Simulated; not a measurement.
One start relaxed at several levels (unnamed code in def2-TZVP; correlated levels with the program's default frozen cores; r2SCANh unrestricted, CAM-B3LYP unrestricted, MP2 restricted, CCSD(T) restricted): KF, multiplicity 1.

```xyz
2

K     -0.5306    -0.4431    -0.7140
F      0.5306     0.4431     0.7140
```
Charge 0, spin multiplicity 1.

MP2 started from a stationary point reached with r2SCANh/def2-TZVP; CCSD(T) started from a stationary point reached with r2SCANh/def2-TZVP. Bonds are judged by distance (1.2 times the sum of covalent radii, 1.32 for bridging hydrogen, 1.5 where pieces are held stiffly; atoms across a flat four-ring of two O, N, S or halogen bridges, and doubly bridged s-block atoms, are not joined).

```csv
level,first stationary point,lowering from it (kcal/mol),final structure,point group,F–K bonds (Å),lowest mode (cm⁻¹),"rough cost (core-s, shared machine)"
r2SCANh,minimum,0.0,same bonds,C∞v,2.191,428,30
CAM-B3LYP,minimum,0.0,same bonds,C∞v,2.193,431,20
MP2,minimum,0.0,same bonds,C∞v,2.219,420,20 (from a pre-relaxed start)
CCSD(T),minimum,0.0,same bonds,C∞v,2.219,421,90 (from a pre-relaxed start)
```

No other multiplicity that converged ends lower.
r2SCANh, CAM-B3LYP: At the end point <S²> = 0.00.
MP2, CCSD(T): Frozen core orbitals: 6, fewer than the noble-gas cores hold.
